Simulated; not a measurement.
Results of a calculation; reference values are marked as such.
Removal energies from the lawrencium ion Lr4+, [Rn] 5f(5/2: 6, 7/2: 7), by Delta-SCF beside the eigenvalue of the level emptied. Level of theory: Dirac Kohn-Sham, relativistic LDA (MacDonald-Vosko exchange, VWN5 correlation), spin-unpolarised, spherical densities, finite nucleus; Fermi nuclear charge, rms radius of each element as measured or else 0.836 A^(1/3) + 0.57 fm (a radial shooting solver on a logarithmic mesh with Libxc functionals). Sub-shells are occupied by j as written (lower j first in brackets).

removed from                         final configuration  Delta-SCF (eV)  -eigenvalue (eV)
5f7/2                            [Rn] 5f(5/2: 6, 7/2: 6)          63.101            53.866
5f5/2                            [Rn] 5f(5/2: 5, 7/2: 7)          66.037            56.671
6p3/2         [Hg] 5f(5/2: 6, 7/2: 7) 6p(1/2: 2, 3/2: 3)          73.295            66.207
6p1/2         [Hg] 5f(5/2: 6, 7/2: 7) 6p(1/2: 1, 3/2: 4)          93.959            85.986

Run times: 5 timed runs behind this took 0.28 to 0.3 s of wall time each (median 0.28 s), on one thread (processor not recorded).
